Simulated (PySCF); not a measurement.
Compound: C6H6ClSi (doublet state).
Numbering: `[SiH2:1][c:2]1[cH:3][cH:4][cH:5][c:6]([Cl:7])[cH:8]1` (hydrogens: H9, H10 on Si1; H11 on C3; H12 on C4; H13 on C5; H14 on C8)

Structure used (GFN2-xTB), in Å, numbered top down from 1:
```xyz
14
C6H6ClSi angstrom
Si     2.6464    0.1371   -0.1025
C      0.8173    0.0130   -0.0293
C      0.1670   -1.2346   -0.0251
C     -1.2060   -1.3214    0.0060
C     -1.9902   -0.1748    0.0341
C     -1.3558    1.0604    0.0288
Cl    -2.3195    2.5030    0.0665
C      0.0161    1.1686   -0.0036
H      3.2893    1.4303   -0.0050
H      3.4489   -1.0654   -0.0152
H      0.7610   -2.1371   -0.0425
H     -1.6860   -2.2892    0.0092
H     -3.0658   -0.2356    0.0615
H      0.4765    2.1452   -0.0051
```

The hyperfine couplings belong to this conformer and change with its torsions.

Computed, not measured: UKS B3LYP, pcH-1 on C Cl H Si, non-relativistic, mean-field spin-orbit, GIAO in PySCF 2.14.0. Geometry: GFN2-xTB; no solvent, vibrations or thermal averaging. Couplings are sensitive to structure, and on GFN2-xTB geometries they can be far from those on DFT ones, by a factor of two or more for some ions and for spin on atoms past the first row. No stability test was run, so a lower SCF solution isn't excluded.

(1) Give the principal g shifts and their parts.

(2) What effective moment and Curie constant follow for a powder?

(3) At 9.412 GHz, how far is the centre of the isotropic spectrum from where a free electron (g = 2.002319) resonates?

(4) In a frozen sample, at which fields do the three g values resonate at 9.5, 34, 94 and 263 GHz (hyperfine left aside), and which band first spreads them over more than twice a line width of 0.5 mT?

## Answers

(1) 
```json
{"Δg (ppm)": "relativistic mass correction", "1": "-125", "2": "-125", "3": "-125"}
{"Δg (ppm)": "gauge correction", "1": "0", "2": "30", "3": "32"}
{"Δg (ppm)": "orbital Zeeman/spin–orbit", "1": "8", "2": "1301", "3": "2473"}
{"Δg (ppm)": "total", "1": "-117", "2": "1206", "3": "2381"}
```

So g = 2.00220, 2.00353, 2.00470 and g_iso = 2.00348; the tensor is rhombic: the two nearest values differ by 47 % of g3 − g1. Axes: g1 is normal to the molecular plane and g3 points within 2° of the C5–H13 bond.

(2) With the mean of g² = 4.0139 and S(S+1) = 0.75: μ_eff = √(⟨g²⟩S(S+1)) = 1.735 μB and χT = 0.12505·⟨g²⟩·S(S+1) = 0.376 cm³ K/mol (cgs; spin-Hamiltonian part alone).

(3) B = hν/(g μB) with μB/h = 13.99624 MHz/mT gives 335.84 mT for the free electron and 335.65 mT at g_iso, 0.19 mT lower.

(4) 
```csv
band,GHz,B(g3) mT,B(g2) mT,B(g1) mT,spread mT
X,9.5,338.58,338.78,339.00,0.42
Q,34.0,1211.76,1212.47,1213.28,1.51
W,94.0,3350.17,3352.13,3354.35,4.18
J,263.0,9373.35,9378.84,9385.04,11.69
```

The spread grows in proportion to the frequency. Q band is the first where it exceeds 1.0 mT.

The Mulliken spin populations are largest on Si1 (+0.97), C5 (+0.14), C3 (+0.11) and C8 (+0.11). No atom but Si1 exceeds +0.15. The positive populations add up to 1.34 and the negative ones to -0.34, together 2S = 1. The angles at Si1 add up to 359.1°, so it is planar; its axial dipolar tensor and the negative couplings of its protons fit spin in a p orbital normal to that plane.

The HOMO–LUMO gaps are 4.14 eV among the α and 4.45 eV among the β orbitals.

The PySCF run behind this (14 atoms in its input) took 42 s on one thread of AMD EPYC 9R45, with a peak memory of 0.97 GiB. The host was shared with other jobs, which can slow a run.
